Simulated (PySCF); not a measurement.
C$_{2}$H$_{6}$Zn, charge -1, doublet, at a GFN2-xTB geometry (such geometries of metal compounds can be far from the true shape) (a state made from the parent by changing its charge; the spin is typed, not shown lowest) (in this run its highest filled SCF level lies above zero, so its values depend strongly on the basis, on diffuse functions most of all); M062X/def2-SVP in PySCF.

A correct input:

PySCF was given this input:
```python
from pyscf import gto, scf, dft

mol = gto.M(
    atom='''
Zn    0.17759845   -0.49094132    0.13229608
C     1.32147960    0.97021973   -1.47352980
H     2.31271718    0.65165162   -1.82828766
H     1.45764629    1.96698810   -1.03361241
H     0.70453769    1.11057171   -2.37174891
C    -1.85600265    0.51046515    1.07390291
H    -2.76985616   -0.08881283    0.94903778
H    -2.04018173    1.46487311    0.56600317
H    -1.78567864    0.73885854    2.14748685
''',
    basis='def2-svp',
    charge=-1,
    spin=1,
    verbose=4,
)

mf = dft.UKS(mol)
mf.xc = 'm062x'
mf.kernel()
```

It converges to -1858.75748 Eh.

Edit:
```diff
+H    -2.04018173    1.46487311    0.56600317
```

Q: What does the program do after this edit?

A: The line of atom 8 was pasted twice. The program stops before any SCF cycle: `RuntimeError: Electron number 50 and spin 1 are not consistent`.

Edit:
```diff
 mf.xc = 'm062x'
+mf.disp = 'd3-bj'
 mf.kernel()
```

Q: Predict the outcome of the edited job.

A: The dispersion key is misspelt. The program stops before any SCF cycle: `ValueError: Unknown dispersion version d3-bj.`.

Edit:
```diff
-H    -1.78567864    0.73885854    2.14748685
 ''',
```

Q: What does the program do after this edit?

A: The line of atom 9 (H) was lost. The program stops before any SCF cycle: `RuntimeError: Electron number 48 and spin 1 are not consistent`.

Edit:
```diff
-H    -2.04018173    1.46487311    0.56600317
+H    -2.04018173    1.46487311
```

Q: What happens when this is run?

A: The z coordinate of atom 8 was lost. The program stops before any SCF cycle: `ValueError: Coordinates error in H    -2.04018173    1.46487311`.
